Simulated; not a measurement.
Task: These are the eigenvalues of the occupied orbitals of an atom or ion with whole-number occupations (hartree). Method: non-relativistic Kohn-Sham, TPSS, spin-polarised, spherical densities, point nucleus; meta-GGA in the generalised Kohn-Sham scheme; computed with a radial shooting solver on a logarithmic mesh with Libxc functionals.

1s up: -3385.850
1s down: -3385.832
2s up: -596.5917
2s down: -596.5848
2p up: -576.7391
2p down: -576.7248
3s up: -161.3343
3s down: -161.3249
3p up: -151.7552
3p down: -151.7420
3d up: -133.9541
3d down: -133.9405
4s up: -52.70766
4s down: -52.68883
4p up: -48.34797
4p down: -48.32623
4d up: -40.27576
4d down: -40.25066
4f up: -29.19494
4f down: -29.16637
5s up: -23.53561
5s down: -23.36163
5p up: -21.75071
5p down: -21.57888

Which element is it, and in what charge state? The configuration may be excited. Open shells, if any, are filled with parallel spins first.

Result: Z = 88, radium, charge +22: Ra22+ in [Kr] 4d10 4f14 5s2 5p4. The list shows which subshells hold electrons but not how many an open one holds; the 1s level, -3385.8 hartree, gives Z - s = 82.3 by -(Z - s)^2/2, which with screening narrows Z to a few neighbours, and the depths of the outer levels then fix element, charge and occupations together.

The run behind this took 0.24 s of wall time on one thread (processor not recorded).
